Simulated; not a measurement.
The numbers below are computed, except where a source is named.
Coulomb parameter of the 4f shell of the praseodymium ion Pr3+ in the model configuration [Xe] 4f1 5d1, as a second difference U = [E(n + 0.5) + E(n - 0.5) - 2 E(n)] / (0.5)^2 with all orbitals relaxed. "Bare": the charge of the atom changes with n. "Screened": the 5d shell takes up the change at fixed total charge, which measures U(4f,4f) + U(5d,5d) - 2 U(4f,5d). Code: a radial shooting solver on a logarithmic mesh with Libxc functionals. Model: Dirac Kohn-Sham, PBE, spin-unpolarised, spherical densities, finite nucleus; open shells are shared between the two j in proportion to 2j + 1; Fermi nuclear charge, rms radius 4.8919 fm. Estimate both.

Answer. U(bare) = 18.595 eV, U(screened by 5d) = 5.288 eV.

Timing: 5 timed runs behind this took 0.14 to 0.15 s of wall time each (median 0.14 s), on one thread (processor not recorded).
